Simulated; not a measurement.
Rf2+, configuration [Rn] 5f14 7s2 (the NIST ground configuration). All-electron calculation, non-relativistic Kohn-Sham, exchange-only B88, spin-polarised, spherical densities, point nucleus; relativity is left out, which matters for an element this heavy. Program: a radial shooting solver on a logarithmic mesh with Libxc functionals.

Radial electron density D(r) = 4 pi r^2 rho(r):

| r (bohr) | D(r) (e/bohr) |
|---|---|
| 0.0007726 | 5.207 |
| 0.0009066 | 6.974 |
| 0.001064 | 9.295 |
| 0.001249 | 12.32 |
| 0.001465 | 16.22 |
| 0.001706 | 20.91 |
| 0.002002 | 27.08 |
| 0.002349 | 34.69 |
| 0.002757 | 43.91 |
| 0.003235 | 54.76 |
| 0.003796 | 67.16 |
| 0.004419 | 80.05 |
| 0.005186 | 94.20 |
| 0.006086 | 108.0 |
| 0.007142 | 120.2 |
| 0.008381 | 129.5 |
| 0.009757 | 134.6 |
| 0.01145 | 135.7 |
| 0.01344 | 133.0 |
| 0.01577 | 128.9 |
| 0.0185 | 126.9 |
| 0.02154 | 130.6 |
| 0.02528 | 142.4 |
| 0.02967 | 161.3 |
| 0.03481 | 181.8 |
| 0.04085 | 195.6 |
| 0.04756 | 197.1 |
| 0.05581 | 187.4 |
| 0.06549 | 175.6 |
| 0.07686 | 173.9 |
| 0.09019 | 185.2 |
| 0.1058 | 197.4 |
| 0.1232 | 193.5 |
| 0.1446 | 170.1 |
| 0.1697 | 145.6 |
| 0.1991 | 141.3 |
| 0.2337 | 152.1 |
| 0.272 | 150.3 |
| 0.3192 | 120.6 |
| 0.3746 | 80.18 |
| 0.4396 | 57.75 |
| 0.5159 | 57.90 |
| 0.6006 | 61.58 |
| 0.7048 | 55.02 |
| 0.8271 | 40.58 |
| 0.9707 | 27.45 |
| 1.139 | 19.11 |
| 1.326 | 13.92 |
| 1.556 | 9.342 |
| 1.826 | 5.472 |
| 2.143 | 2.886 |
| 2.515 | 1.626 |
| 2.951 | 1.134 |
| 3.436 | 0.8546 |
| 4.032 | 0.5436 |
| 4.731 | 0.2646 |
| 5.552 | 0.09380 |
| 6.516 | 0.02330 |
| 7.585 | 0.004280 |
| 8.901 | 0.0004605 |

D(r) has 5 maxima, at r = 0.0110, 0.0450, 0.111, 0.251, 0.596 bohr, and minima at 0.0182, 0.0727, 0.188, 0.472 bohr, inside which lie 1.88, 11.43, 31.44, 62.07 electrons.

Timing: the run behind this needed 0.28 s of wall time on one thread (processor not recorded).
